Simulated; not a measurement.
Pa68+, configuration [Ar] 3d5. All-electron calculation, non-relativistic Kohn-Sham, PBE, spin-polarised, spherical densities, point nucleus; open shells are filled with parallel spins first (spin-orbit coupling, left out, can overturn this in heavy ions); relativity is left out, which matters for an element this heavy. Program: a radial shooting solver on a logarithmic mesh with Libxc functionals.

Unscreened Slater integrals over Kohn-Sham orbitals (cm^-1). They are taken over the spin-up orbitals.

integral     value
F0(3d,3d)  1480500
F2(3d,3d)   770800
F4(3d,3d)   499960
F0(3d,3p)  1344100
F2(3d,3p)   640070
G1(3d,3p)   649350
G3(3d,3p)   443680
F0(3d,3s)  1294300
G2(3d,3s)   454860
F0(3d,2p)  1858400
F2(3d,2p)   598530
G1(3d,2p)   576470
G3(3d,2p)   334200
F0(3p,3p)  1265200
F2(3p,3p)   637250
F0(3p,3s)  1224200
G1(3p,3s)   776150
F0(3p,2p)  1667200
F2(3p,2p)   433110
G0(3p,2p)   168080
G2(3p,2p)   187980
F0(3s,3s)  1191300
F0(3s,2p)  1561800
G1(3s,2p)   161770
F0(2p,2p)  3421400
F2(2p,2p)  1643400

Derived for the open shells (J is the average intra-shell exchange parameter used in DFT+U). 3d: Racah B = F2/49 - 5 F4/441 = 10060 cm^-1, C = 35 F4/441 = 39680 cm^-1, C/B = 3.94, F4/F2 = 0.649, J = (F2 + F4)/14 = 90770 cm^-1.

Run time: the calculation behind this took 0.1 s (wall time) on one thread (processor not recorded).
